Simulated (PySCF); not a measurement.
**Computed structure and properties of [Ce(OCH3)3(H2O)]+**

System: [Ce(OCH3)3(H2O)]+ (singlet); start: template (Cs). Method: PySCF 2.14.0, RKS PBE0, Ce lcecp-2-SVP with ECP46, O def2-SVP, C def2-SVP, H def2-SVP; non-relativistic Hamiltonian with scalar-relativistic core potentials where named; density fitting; no spin-orbit coupling.

Input of the relaxation:

```python
mol = gto.M(atom='''
Ce    -0.09308     0.09308    -0.09308
O      1.07452     1.26068     1.07452
C      1.88852     2.07468     1.88852
H      2.51782     2.70398     1.25922
H      1.25922     2.70398     2.51782
H      2.51782     1.44538     2.51782
O     -1.26068    -1.07452     1.07452
C     -2.07468    -1.88852     1.88852
H     -2.70398    -2.51782     1.25922
H     -1.44538    -2.51782     2.51782
H     -2.70398    -1.25922     2.51782
O      1.07452    -1.07452    -1.26068
C      1.88852    -1.88852    -2.07468
H      1.67872    -1.67872    -3.12358
H      2.93742    -1.67872    -1.86488
H      1.67872    -2.93742    -1.86488
O     -1.48308     1.48308    -1.48308
H     -1.27918     2.36818    -1.82368
H     -2.36818     1.27918    -1.82368''',
    basis={'Ce': 'lcecp-2-SVP', 'O': 'def2-SVP', 'C': 'def2-SVP', 'H': 'def2-SVP'},
    ecp={'Ce': 'lcecp-2-SVP'},
    charge=1, spin=0)
mf = dft.RKS(mol, xc='PBE0')
mf.grids.atom_grid = (50, 194)  # f atoms: unpruned, at least (60, 302)
mf = mf.density_fit()  # fitting sets: Ce AutoAux, O def2-universal-JKFIT, C def2-universal-JKFIT, H def2-universal-JKFIT
mf.conv_tol = 1e-08; mf.max_cycle = 55
mf.kernel(dm0)  # dm0: converged density of the start geometry
# quasi-Newton relaxation in Cartesian coordinates to a largest gradient under 0.00045 Eh/bohr, steps kept in the point group
```

Run from Python with OMP_NUM_THREADS=4; the lines above give its settings. Where DIIS fails, smearing, a level shift and second-order steps follow.
It took 4.2 min on 4 threads of Arm Neoverse N1 (shared host), from the converged density of the start.

Course of the relaxation:

```json
{"step": "0", "energy above end (eV)": "0.0949", "largest force component within the symmetry (eV/Å)": "0.568"}
{"step": "1", "energy above end (eV)": "0.0459", "largest force component within the symmetry (eV/Å)": "0.386"}
{"step": "2", "energy above end (eV)": "0.0246", "largest force component within the symmetry (eV/Å)": "0.216"}
{"step": "3", "energy above end (eV)": "0.0130", "largest force component within the symmetry (eV/Å)": "0.116"}
{"step": "4", "energy above end (eV)": "0.0080", "largest force component within the symmetry (eV/Å)": "0.048"}
{"step": "5", "energy above end (eV)": "0.0065", "largest force component within the symmetry (eV/Å)": "0.068"}
{"step": "6", "energy above end (eV)": "0.0052", "largest force component within the symmetry (eV/Å)": "0.088"}
{"step": "7", "energy above end (eV)": "0.0034", "largest force component within the symmetry (eV/Å)": "0.092"}
{"step": "8", "energy above end (eV)": "0.0020", "largest force component within the symmetry (eV/Å)": "0.059"}
{"step": "9", "energy above end (eV)": "0.0013", "largest force component within the symmetry (eV/Å)": "0.048"}
{"step": "10", "energy above end (eV)": "0.0009", "largest force component within the symmetry (eV/Å)": "0.040"}
{"step": "11", "energy above end (eV)": "0.0004", "largest force component within the symmetry (eV/Å)": "0.040"}
{"step": "12", "energy above end (eV)": "0.0002", "largest force component within the symmetry (eV/Å)": "0.027"}
{"step": "13", "energy above end (eV)": "0.0000", "largest force component within the symmetry (eV/Å)": "0.017"}
{"step": "14", "energy above end (eV)": "0.0000", "largest force component within the symmetry (eV/Å)": "0.007"}
```

Relaxed geometry (Cs):

```xyz
19

Ce   -0.1823    0.1823   -0.1941
O     0.9847    1.3666    0.9605
C     1.8890    1.9609    1.8575
H     2.6201    2.5746    1.3086
H     1.3489    2.6033    2.5701
H     2.4328    1.1877    2.4229
O    -1.3666   -0.9847    0.9605
C    -1.9609   -1.8890    1.8575
H    -2.5746   -2.6201    1.3086
H    -1.1877   -2.4328    2.4229
H    -2.6033   -1.3489    2.5701
O     1.0020   -1.0020   -1.3264
C     1.8987   -1.8987   -1.9313
H     1.8229   -1.8229   -3.0273
H     2.9331   -1.6662   -1.6330
H     1.6662   -2.9331   -1.6330
O    -1.6422    1.6422   -1.5833
H    -1.4421    2.5350   -1.9035
H    -2.5350    1.4421   -1.9035
```

```tsv
contact	Å
Ce1–O2 (OCH3)	2.024
Ce1–O7 (OCH3)	2.024
Ce1–O12 (OCH3)	2.022
Ce1–O17 (H2O)	2.488
```

On the finer grid (75, 302):

* HOMO: not given (4f levels lie in the core)
* LUMO: not given (4f levels lie in the core)
* Dipole about the centre of mass: 5.03 D
* Set of Mulliken populations of Ce1 outside the core potential: s 2.12, p 6.19, d 1.87, f 0.19
* D3(BJ) dispersion energy (not in the energies): -0.310 eV

| atom | Mulliken (e) | Löwdin (e) | spin (e) |
| --- | --- | --- | --- |
| Ce1 | 1.64 | 1.33 | 0.00 |
| O2 | -0.61 | -0.38 | 0.00 |
| C3 | 0.12 | 0.07 | 0.00 |
| H4 | 0.07 | 0.04 | 0.00 |
| H5 | 0.07 | 0.04 | 0.00 |
| H6 | 0.07 | 0.04 | 0.00 |
| O7 | -0.61 | -0.38 | 0.00 |
| C8 | 0.12 | 0.07 | 0.00 |
| H9 | 0.07 | 0.04 | 0.00 |
| H10 | 0.07 | 0.04 | 0.00 |
| H11 | 0.07 | 0.04 | 0.00 |
| O12 | -0.61 | -0.38 | 0.00 |
| C13 | 0.12 | 0.07 | 0.00 |
| H14 | 0.07 | 0.04 | 0.00 |
| H15 | 0.07 | 0.04 | 0.00 |
| H16 | 0.07 | 0.04 | 0.00 |
| O17 | -0.33 | -0.04 | 0.00 |
| H18 | 0.25 | 0.15 | 0.00 |
| H19 | 0.25 | 0.15 | 0.00 |

The large-core potential holds the 4f shell empty.

On the grid (50, 194), as all that follows. Harmonic modes: 3 unstable but soft, so probably a saddle point, though modes this soft are near the noise (counted below −25 cm⁻¹); lowest -38 cm⁻¹ (negative: unstable), highest 3884 cm⁻¹, zero-point energy 4.047 eV.

Taking off one OCH3 (charge -1, singlet; the rest: singlet) in vacuum, both parts rigid, costs 15.24 eV; the small basis without counterpoise inflates it. Most of it is the attraction of opposite charges; other ways to part are cheaper, and one spin state was tried for the rest.

Rigid scan of OCH3 along the line from its metal:

distance to O2 (Å), energy (eV) and a bar:
```
     1.72      1.849 ##########
     1.82      0.704 ####
     1.92      0.152 #
     2.02      0.000 
     2.12      0.113 #
     2.22      0.395 ##
     2.42      1.220 #######
     2.72      2.607 ##############
     3.12      4.182 #######################
     3.62      5.473 ##############################
```

Taking off one H2O (charge 0, singlet; the rest: singlet) in vacuum, both parts rigid, costs 1.69 eV; the small basis without counterpoise inflates it.

Rigid scan of H2O along the line from its metal:

```json
{"distance to O17 (Å)": "2.19", "energy (eV)": "0.408"}
{"distance to O17 (Å)": "2.29", "energy (eV)": "0.154"}
{"distance to O17 (Å)": "2.39", "energy (eV)": "0.033"}
{"distance to O17 (Å)": "2.49", "energy (eV)": "0.000"}
{"distance to O17 (Å)": "2.59", "energy (eV)": "0.024"}
{"distance to O17 (Å)": "2.69", "energy (eV)": "0.084"}
{"distance to O17 (Å)": "2.89", "energy (eV)": "0.252"}
{"distance to O17 (Å)": "3.19", "energy (eV)": "0.524"}
{"distance to O17 (Å)": "3.59", "energy (eV)": "0.825"}
{"distance to O17 (Å)": "4.09", "energy (eV)": "1.089"}
```

One start shape was tried, so this needn't be the lowest isomer.
